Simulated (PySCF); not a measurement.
# Spinor energies of Fr⁵⁷⁺ (francium, charge +57)

Start: [Ar] 3d10 4s2. Calculated with PySCF 2.14 in an even-tempered Gaussian basis (18 s from 4.1 bohr⁻², ratio 2.6; 15 p from 5.3 bohr⁻², ratio 2.6; 10 d from 5.3 bohr⁻², ratio 2.6; 6 f from 5.5 bohr⁻², ratio 2.8): generalised Hartree-Fock with the X2C-1e Hamiltonian and a Gaussian nucleus; spin-orbit coupling (SO) screened by Boettger's factors.

```json
{"spinor shell": "1s1/2", "electrons": "2", "ε, screened SO (eV)": "-105067.6", "weight of nominal j (screened SO)": "1.000", "rms radius, screened SO (bohr)": "0.0166"}
{"spinor shell": "2s1/2", "electrons": "2", "ε, screened SO (eV)": "-22078.0", "weight of nominal j (screened SO)": "1.000", "rms radius, screened SO (bohr)": "0.0670"}
{"spinor shell": "2p1/2", "electrons": "2", "ε, screened SO (eV)": "-21362.5", "weight of nominal j (screened SO)": "1.000", "rms radius, screened SO (bohr)": "0.0564"}
{"spinor shell": "2p3/2", "electrons": "4", "ε, screened SO (eV)": "-18436.1", "weight of nominal j (screened SO)": "1.000", "rms radius, screened SO (bohr)": "0.0652"}
{"spinor shell": "3s1/2", "electrons": "2", "ε, screened SO (eV)": "-7836.1", "weight of nominal j (screened SO)": "1.000", "rms radius, screened SO (bohr)": "0.168"}
{"spinor shell": "3p1/2", "electrons": "2", "ε, screened SO (eV)": "-7519.4", "weight of nominal j (screened SO)": "1.000", "rms radius, screened SO (bohr)": "0.160"}
{"spinor shell": "3p3/2", "electrons": "4", "ε, screened SO (eV)": "-6816.4", "weight of nominal j (screened SO)": "1.000", "rms radius, screened SO (bohr)": "0.176"}
{"spinor shell": "3d3/2", "electrons": "4", "ε, screened SO (eV)": "-6333.8", "weight of nominal j (screened SO)": "1.000", "rms radius, screened SO (bohr)": "0.153"}
{"spinor shell": "3d5/2", "electrons": "6", "ε, screened SO (eV)": "-6186.0", "weight of nominal j (screened SO)": "1.000", "rms radius, screened SO (bohr)": "0.157"}
{"spinor shell": "4s1/2", "electrons": "2", "ε, screened SO (eV)": "-3825.2", "weight of nominal j (screened SO)": "1.000", "rms radius, screened SO (bohr)": "0.334"}
```

```tsv
quantity	screened SO
E (hartree)	-21654.70369
M_J	0
⟨J²⟩	0.000
⟨L²⟩	0.130
⟨S²⟩	0.130
```

Breit and QED terms are absent; they matter most for the inner s and p1/2 levels.

Densities and radii are taken from the X2C orbitals without a picture-change correction, which distorts them close to the nucleus.

The PySCF run behind this took 18 s on one thread of Arm Neoverse V1. The host was shared, so the time is rough. Work shared with other runs, such as the integrals, isn't counted.
